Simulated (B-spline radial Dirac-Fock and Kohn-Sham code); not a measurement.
Binding energies of Es⁹³⁺

System: einsteinium as Es⁹³⁺, configuration [He] 2s2 2p2; nuclear rms radius 5.8505 fm (A = 252).

Input file task.json (cfg lists n, l and occupation; rrms is the nuclear radius in fm):

```json
{"items": [{
  "Z": 99,
  "q": 93,
  "cfg": [[1, 0, 2], [2, 0, 2], [2, 1, 2]],
  "A": 252,
  "rrms": 5.8505,
  "do": ["binding"]
}]}
```

Launch: `python xray_run.py task.json out`

These are calculated numbers from a radial atomic solver; the model is Dirac-Fock ΔSCF + Breit + QED. The model has no electron correlation. Energies are counted from the vacuum level.

All terms are in eV, carry their sign (relaxation lowers the binding energy) and add up to the binding energy; ⟨r⟩ is the mean radius of the orbital in the initial state.

```
 subshell  −ε (Koopmans)  relaxation    Gaunt  retardation      QED  binding energy  ⟨r⟩ (bohr)
   K (1s)       152225.2      -15.56  -533.98        22.86  -337.91        151360.6       0.012
  L1 (2s)        38105.7       -1.49   -68.06         5.41   -62.81         37978.7       0.049
L2,3 (2p)        33705.0       -1.55   -76.49        17.94   -10.06         33634.9       0.049
```

For the deepest level, K (1s), the Breit terms make up -0.338 % of the binding energy, QED -0.223 % and orbital relaxation -0.010 %.

Going to the tabulated ground configuration of the next ion removes an electron from L2,3 (2p), computed at 33634.9 eV. NIST lists 37400 ± 400 eV as the ionisation energy of this species (theoretical), +3765.13 eV from the computed value. Where a p, d or f shell is open in either ion the computed value averages over both j values and all terms, while the table refers to the lowest levels; that difference holds spin-orbit splitting (largest in heavy or highly charged ions), term energies where several electrons share open shells, and correlation, and it can reach 10 % or more.
